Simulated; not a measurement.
Cu(THT)(OtBu) (C8H17CuOS). The state is a triplet with charge 0. Geometry PBE-D4/def2-SVP, that of the neutral singlet; atoms count from 1.

```xyz
28

Cu    0.1054    0.0405   -0.3429
S     0.8392   -1.3432   -1.8323
C    -0.0007   -2.9538   -1.3399
C     1.0736   -3.8311   -0.6824
C     2.1145   -2.9056   -0.0392
C     2.4702   -1.8734   -1.1038
H    -0.4359   -3.4030   -2.2530
H    -0.8198   -2.6842   -0.6481
H     0.6144   -4.5203    0.0553
H     1.5673   -4.4594   -1.4535
H     1.6810   -2.3886    0.8437
H     3.0134   -3.4614    0.2996
H     2.9737   -0.9674   -0.7188
H     3.0786   -2.3094   -1.9227
O    -0.4488    1.0655    1.0260
C    -1.1107    2.2893    0.8335
C    -2.4454    2.0665    0.0905
C    -1.3871    2.8752    2.2334
C    -0.2263    3.2641    0.0274
H    -3.0359    2.9998   -0.0309
H    -2.2421    1.6494   -0.9199
H    -3.0599    1.3276    0.6440
H    -2.0021    2.1630    2.8197
H    -1.9172    3.8490    2.1864
H    -0.4293    3.0170    2.7733
H    -0.0338    2.8417   -0.9831
H     0.7521    3.3857    0.5353
H    -0.6884    4.2667   -0.0975
```

Single mean-field runs in def2-TZVP are fitted with def2-universal-jkfit. At PBE0-D4/def2-TZVP a singlet of charge 0 lies 4.01 eV below the triplet at the same geometry.

Question: Estimate the Mulliken populations from the PBE0/def2-TZVP orbitals of the program.

Answer: 
```json
{"atom": "Cu1", "charge (e)": "-0.04", "spin (α − β)": "1.08", "d electrons": "9.53"}
{"atom": "S2", "charge (e)": "-0.12", "spin (α − β)": "0.33", "d electrons": "–"}
{"atom": "C3", "charge (e)": "-0.23", "spin (α − β)": "0.14", "d electrons": "–"}
{"atom": "C4", "charge (e)": "-0.21", "spin (α − β)": "-0.01", "d electrons": "–"}
{"atom": "C5", "charge (e)": "-0.19", "spin (α − β)": "-0.01", "d electrons": "–"}
{"atom": "C6", "charge (e)": "0.04", "spin (α − β)": "-0.17", "d electrons": "–"}
{"atom": "H7", "charge (e)": "0.13", "spin (α − β)": "0.00", "d electrons": "–"}
{"atom": "H8", "charge (e)": "0.13", "spin (α − β)": "0.00", "d electrons": "–"}
{"atom": "H9", "charge (e)": "0.11", "spin (α − β)": "0.02", "d electrons": "–"}
{"atom": "H10", "charge (e)": "0.10", "spin (α − β)": "0.01", "d electrons": "–"}
{"atom": "H11", "charge (e)": "0.09", "spin (α − β)": "0.04", "d electrons": "–"}
{"atom": "H12", "charge (e)": "0.12", "spin (α − β)": "0.00", "d electrons": "–"}
{"atom": "H13", "charge (e)": "0.03", "spin (α − β)": "0.13", "d electrons": "–"}
{"atom": "H14", "charge (e)": "0.09", "spin (α − β)": "0.04", "d electrons": "–"}
{"atom": "O15", "charge (e)": "-0.36", "spin (α − β)": "0.37", "d electrons": "–"}
{"atom": "C16", "charge (e)": "0.29", "spin (α − β)": "-0.03", "d electrons": "–"}
{"atom": "C17", "charge (e)": "-0.38", "spin (α − β)": "0.01", "d electrons": "–"}
{"atom": "C18", "charge (e)": "-0.35", "spin (α − β)": "0.01", "d electrons": "–"}
{"atom": "C19", "charge (e)": "-0.34", "spin (α − β)": "0.01", "d electrons": "–"}
{"atom": "H20", "charge (e)": "0.12", "spin (α − β)": "0.00", "d electrons": "–"}
{"atom": "H21", "charge (e)": "0.12", "spin (α − β)": "-0.01", "d electrons": "–"}
{"atom": "H22", "charge (e)": "0.13", "spin (α − β)": "0.00", "d electrons": "–"}
{"atom": "H23", "charge (e)": "0.12", "spin (α − β)": "0.00", "d electrons": "–"}
{"atom": "H24", "charge (e)": "0.11", "spin (α − β)": "0.01", "d electrons": "–"}
{"atom": "H25", "charge (e)": "0.13", "spin (α − β)": "0.00", "d electrons": "–"}
{"atom": "H26", "charge (e)": "0.10", "spin (α − β)": "0.02", "d electrons": "–"}
{"atom": "H27", "charge (e)": "0.13", "spin (α − β)": "0.01", "d electrons": "–"}
{"atom": "H28", "charge (e)": "0.12", "spin (α − β)": "0.02", "d electrons": "–"}
```
Mulliken values depend strongly on the basis.

Question: Where does the spin sit?

Answer: Summed by element: Cu 1.08, S 0.33, C -0.06, H 0.28, O 0.37, of 2 unpaired in all. Largest on single atoms: Cu1 1.08, O15 0.37, S2 0.33.

Question: And the Mayer bond orders between heavy atoms (over 0.3)?

Answer: Cu1–S2 1.08 (2.16 Å); Cu1–O15 0.99 (1.80 Å); S2–C3 0.78 (1.88 Å); S2–C6 0.68 (1.86 Å); C3–C4 1.00 (1.53 Å); C4–C5 0.98 (1.53 Å); C5–C6 1.01 (1.52 Å); O15–C16 0.89 (1.40 Å); C16–C17 0.98 (1.54 Å); C16–C18 0.96 (1.54 Å); C16–C19 0.97 (1.54 Å).
